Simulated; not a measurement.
Compare A (`CO[SiH](C)Cl`) with its isomer B (`OCC[SiH2]Cl`).

Computed with an electronic-structure code on PBE0-D4/def2-TZVP structures; ΔE is electronic, products minus reactants. CCSD(T)/CBS is the MP2 limit (def2-TZVPP, def2-QZVPP) plus CCSD(T) − MP2 in def2-TZVPP, frozen cores. Functionals use def2-TZVPP. Each species was taken in one conformer, which may not be the lowest.

Which is lower in electronic energy at CCSD(T)/CBS, and by how much? (Estimate.)

Computed: A, by 147.2 kJ/mol.

Give E(B) − E(A) in kJ/mol with CCSD/def2-TZVPP, CCSD(T)/def2-TZVPP, BLYP-D4, CCSD(T)/def2-SVP, LDA (SPW92), HF/def2-TZVPP, PBE-D4. (An estimate is asked.)

The program gave: CCSD/def2-TZVPP 147.4, CCSD(T)/def2-TZVPP 146.2, BLYP-D4 149.9, CCSD(T)/def2-SVP 130.4, LDA (SPW92) 136.3, HF/def2-TZVPP 157.6, PBE-D4 138.0. None reverses the order clearly.

Does the order hold for the free energy at 298.15 K (harmonic terms from PBE0-D4)? (Best estimate.)

The calculation gave: Yes: G(B) − G(A) = +146.7 kJ/mol, for one conformer each.

Largest T1 diagnostic: 0.010.

Leaving LDA and LC-ωPBE aside and taking each functional with its dispersion term where it has one, the values, not all of them listed here, spread over 19.0 kJ/mol, from revPBE-D4 to BHLYP-D4. In def2-TZVPP, CCSD(T) changes the Hartree–Fock value by −11.5 kJ/mol (the triples alone add −1.3 kJ/mol) and MP2 changes it by −7.3 kJ/mol.

Wall times of runs on species here (12 atoms): revPBE-D4/def2-TZVPP single point (2 runs), 0.95 to 2.9 s each; PBE0-D4/def2-TZVPP single point (2 runs), 1.4 to 3.6 s each; MP2/def2-QZVPP single point (2 runs), 9 to 29 s each; PBE0-D4/def2-TZVP vibrational analysis (2 runs), 77 s to 3.6 min each. They ran on 4 threads of Arm Neoverse V1 (where recorded). Some hosts were shared with other jobs. The program was a development build.
